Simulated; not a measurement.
Reactions of CH9NOSi2, SMILES `C[SiH2][SiH](N)O`.

Program: an electronic-structure code. Geometries: PBE0-D4/def2-TZVP. ΔE: electronic, gas phase. CCSD(T)/CBS is the MP2 limit (def2-TZVPP, def2-QZVPP) plus CCSD(T) − MP2 in def2-TZVPP, frozen cores. This one scheme is used for every species. Elements past krypton have def2 core potentials. For Mo outer-core shells are correlated without core-valence functions, which leaves a few kJ/mol of doubt a bond. Each species was taken in one conformer, which may not be the lowest.

```json
{"reaction": "`C[SiH2][SiH](N)O` + `[F][Mo]([F])(=[S])=[S]` → `C[SiH2][SiH](O)F` + `[NH2][Mo]([F])(=[S])=[S]`", "CCSD(T)/CBS(def2) (kJ/mol)": "?"}
{"reaction": "`C[SiH2][SiH](N)O` + `N[SiH2]C(O)F` → `C[SiH2]C(O)F` + `N[SiH2][SiH](N)O`", "CCSD(T)/CBS(def2) (kJ/mol)": "15"}
{"reaction": "`C[SiH2][SiH](N)O` + `N[SiH](N)F` → `N[Si@H](O)N[Si@@H](N)F` + `C[SiH3]`", "CCSD(T)/CBS(def2) (kJ/mol)": "-99"}
{"reaction": "`C[SiH2][SiH](N)O` + `N[SiH](Cl)Cl` → `N[SiH](O)[Si](N)(Cl)Cl` + `C[SiH3]`", "CCSD(T)/CBS(def2) (kJ/mol)": "-6"}
{"reaction": "`C[SiH2][SiH](N)O` + `F[SiH]1[CH2][AlH]1` → `C[SiH2][SiH]1[CH2][AlH]1` + `N[SiH](O)F`", "CCSD(T)/CBS(def2) (kJ/mol)": "-63"}
{"reaction": "`C[SiH2][SiH](N)O` + `FB(S)Cl` → `C[SiH2]B(F)S` + `N[SiH](O)Cl`", "CCSD(T)/CBS(def2) (kJ/mol)": "?"}
{"reaction": "`C[SiH2][SiH](N)O` + CH₃SH → `CS[SiH](N)O` + `C[SiH3]`", "CCSD(T)/CBS(def2) (kJ/mol)": "-79"}
{"reaction": "`C[SiH2][SiH](N)O` + `O[SiH](F)F` → `C[SiH2][SiH](O)F` + `N[SiH](O)F`", "CCSD(T)/CBS(def2) (kJ/mol)": "0"}
{"reaction": "`C[SiH2][SiH](N)O` + `C=NC(C)=S` → `C=N[SiH](N)O` + `C[SiH2]C(C)=S`", "CCSD(T)/CBS(def2) (kJ/mol)": "?"}
```

(1) Fill in the missing values. (Best estimate.)

Largest T1 diagnostic: 0.025, for `[F][Mo]([F])(=[S])=[S]`.

Answers

(1) The calculation gave: `C[SiH2][SiH](N)O` + `[F][Mo]([F])(=[S])=[S]` → `C[SiH2][SiH](O)F` + `[NH2][Mo]([F])(=[S])=[S]`: -66.3 kJ/mol; `C[SiH2][SiH](N)O` + `FB(S)Cl` → `C[SiH2]B(F)S` + `N[SiH](O)Cl`: -27.3 kJ/mol; `C[SiH2][SiH](N)O` + `C=NC(C)=S` → `C=N[SiH](N)O` + `C[SiH2]C(C)=S`: -71.9 kJ/mol.

Wall-clock times of runs on species here (5 to 15 atoms): PBE0-D4/def2-TZVPP single point (24 runs), 0.35 to 11 s each on 2 to 4 threads, plus one NVIDIA H100 GPU for 2 of the runs; PBE0-D4/def2-TZVP vibrational analysis (16 runs), 7.5 s to 4.6 min each on 2 to 4 threads. They ran on various AMD EPYC, Arm Neoverse and Intel Xeon processors (where recorded). Some hosts and some GPUs were shared with other jobs. The program was a development build.
